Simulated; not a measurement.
The numbers below are computed, except where a source is named.
Neutral chromium, 24 electrons, occupied as [Ar] 3d5 4d1 (not the ground configuration).

Level of theory: Dirac Kohn-Sham, BLYP, spin-unpolarised, spherical densities, finite nucleus; open shells are shared between the two j in proportion to 2j + 1; Fermi nuclear charge, rms radius 3.6452 fm (a radial shooting solver on a logarithmic mesh with Libxc functionals).

Energy parts (eV):
total: -28589.210
kinetic: 28926.340
electron-nucleus: -68172.676
Hartree: 11986.359
exchange-correlation: -1329.233

Orbitals (lengths in bohr, moments of r in powers of bohr; r(max) is where P^2 peaks; r(90%) holds 90 % of the orbital's charge):
orbital	occ.	eigenvalue (eV)	r(90%)	<r>	r(max)	small-component weight
1s1/2	2	-5886.187	0.113	0.06355	0.04160	7.42e-03
2s1/2	2	-670.9906	0.455	0.2930	0.2435	1.33e-03
2p1/2	2	-570.5755	0.424	0.2579	0.1960	1.31e-03
2p3/2	4	-561.9150	0.428	0.2607	0.1983	1.29e-03
3s1/2	2	-77.9081	1.36	0.9029	0.7767	2.80e-04
3p1/2	2	-50.1504	1.49	0.9614	0.7932	2.43e-04
3p3/2	4	-49.1318	1.50	0.9707	0.8002	2.39e-04
3d3/2	2	-7.0296	2.57	1.425	0.8371	1.29e-04
3d5/2	3	-6.9497	2.59	1.433	0.8400	1.28e-04
4d3/2	0.4	-0.5765	16.0	10.62	9.079	3.15e-06
4d5/2	0.6	-0.5754	16.0	10.63	9.090	3.16e-06

The highest occupied level is 4d5/2 at -0.575 eV. The density falls to 0.001 e/bohr^3 at r = 3.71 bohr.

Empty levels of this run are not shown, since the potential may be unsettled where no density lies.

The run behind this took 0.24 s on one thread (processor not recorded).
